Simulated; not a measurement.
Consider the redistribution: `N=[CH][Al]([SH])[Cl]` + `C=C[SiH2]Cl` → `[SH][Al]([Cl])[Cl]` + `C=C[SiH2]C=N`.

Gas-phase electronic energies from the program, PBE0-D4/def2-TZVP geometries. CCSD(T)/CBS adds triple-zeta CCSD(T) − MP2 to the extrapolated MP2 energy (def2 sets, frozen cores). DFT in def2-TZVPP. Each species was taken in one conformer, which may not be the lowest.

| species | PBE0 energy (Eh) |
| --- | --- |
| `N=[CH][Al]([SH])[Cl]` | -1195.13341 |
| `C=C[SiH2]Cl` | -828.61750 |
| `[SH][Al]([Cl])[Cl]` | -1561.31020 |
| `C=C[SiH2]C=N` | -462.46095 |

(1) Work out ΔE.

Largest T1 diagnostic among the species: 0.012.

## Answers

(1) ΔE = (-1561.31020) + (-462.46095) − (-1195.13341) − (-828.61750) = -0.02024 Eh = -53.1 kJ/mol. CCSD(T)/CBS gives -56.0 kJ/mol.

In def2-TZVPP, CCSD(T) changes the Hartree–Fock value by +5.8 kJ/mol (the triples alone add +1.5 kJ/mol) and MP2 changes it by +6.1 kJ/mol. From PBE to PBE0 (25 % exact exchange), in def2-TZVPP and without D4, ΔE moves by −4.3 kJ/mol.

Wall-clock times of runs on species here: PBE0-D4/def2-TZVP vibrational analysis (3 runs), 32 s to 2.8 min each. They ran on 2 to 4 threads of AMD EPYC 9R45 or Arm Neoverse V2 (where recorded). Some shared hosts; development build.
